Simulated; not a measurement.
Task: Charge is removed step by step from the 2p down level of the radon ion Rn2+, starting from [He] 2s2 2p(up 3, down 3) 3s2 3p6 3d10 4s2 4p6 4d10 4f14 5s2 5p6 5d10 6s2 6p4. Level of theory: scalar-relativistic Kohn-Sham, SCAN, spin-polarised, spherical densities, finite nucleus; open shells are filled with parallel spins first (spin-orbit coupling, left out, can overturn this in heavy ions); meta-GGA in the generalised Kohn-Sham scheme; Fermi nuclear charge, rms radius 5.6915 fm (a radial shooting solver on a logarithmic mesh with Libxc functionals). At the starting occupation the eigenvalue is -15283.8 eV. Estimate the energy to remove one whole electron from this level, the eigenvalue at the end, and how far E(n) bends from a straight line.

Result: Delta-SCF 15385.9 eV; final eigenvalue -15554.1 eV; the deviation from the straight line is -34.077 eV at 0.5 electron removed, the largest on the grid computed. Slater's transition state (half an electron removed) gives 15419.8 eV. Integrating minus the eigenvalue over the occupation (Janak's theorem) gives 15419.5 eV. In this scalar-relativistic scheme the density is built from large components alone, so the theorem holds only approximately. The mean slope of the eigenvalue, de/dn, is 270 eV per electron.

Time and hardware: 5 timed runs behind this took 0.35 to 0.37 s of wall time each (median 0.36 s), on one thread (processor not recorded).
